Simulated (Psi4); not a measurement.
Someone meant to run WB97X/cc-pVDZ in Psi4 on F3Ti (SMILES [F][Ti+]([F])[F]), charge +1, singlet, at a GFN2-xTB geometry (such geometries of metal compounds can be far from the true shape) (the multiplicity is a formal guess).

Psi4 was given this input:
```
memory 2 GB

molecule {
1 1
Tix   -0.08475058    0.13199495    0.30332753
F    -1.23144221   -0.97339114   -0.23374291
F     0.04876556    1.32289758   -0.87529417
F     1.38984472   -0.67216075    0.36756977
}

set {
  basis cc-pvdz
}

energy('wb97x')
print_variables()
```

It wrote (shortened):

```
Traceback (most recent call last):
  File "psi4", line 375, in <module>
  File "<string>", line 15, in <module>
  File "site-packages/psi4/driver/molutil.py", line 285, in geometry
  File "site-packages/qcelemental/molparse/from_string.py", line 277, in from_string
  File "site-packages/qcelemental/molparse/from_arrays.py", line 97, in from_input_arrays
  File "site-packages/qcelemental/molparse/from_arrays.py", line 356, in from_arrays
  File "site-packages/qcelemental/molparse/from_arrays.py", line 678, in validate_and_fill_nuclei
  File "site-packages/qcelemental/molparse/nucleus.py", line 301, in reconcile_nucleus
  File "site-packages/qcelemental/molparse/nucleus.py", line 167, in offer_element_symbol
  File "site-packages/qcelemental/periodic_table.py", line 185, in to_Z
  File "site-packages/qcelemental/periodic_table.py", line 93, in _resolve_atom_to_key
  File "site-packages/qcelemental/periodic_table.py", line 84, in resolve_eliso

qcelemental.exceptions.NotAnElementError: Tix

Printing out the relevant lines from the Psithon --> Python processed input file:
    from psi4.driver.wrapper_database import database, db, DB_RGT, DB_RXN
    from psi4.driver.wrapper_autofrag import auto_fragments
    psi4_io = core.IOManager.shared_object()
    core.set_memory_bytes(2000000000)

--> geometry("""
    1 1
    Tix   -0.08475058    0.13199495    0.30332753
    F    -1.23144221   -0.97339114   -0.23374291
    F     0.04876556    1.32289758   -0.87529417
    F     1.38984472   -0.67216075    0.36756977

!--------------------------------!
!                                !
!  Tix                           !
!                                !
!--------------------------------!
```

**Question.** Why isn't this the intended calculation, and what should change?

**Answer.** The element symbol of atom 1 was typed as Tix. The program stops before any SCF cycle: `qcelemental.exceptions.NotAnElementError: Tix`. Mend: type Ti.
```diff
 1 1
-Tix   -0.08475058    0.13199495    0.30332753
+Ti   -0.08475058    0.13199495    0.30332753
```
The mended run converges to -1148.81181 Eh.
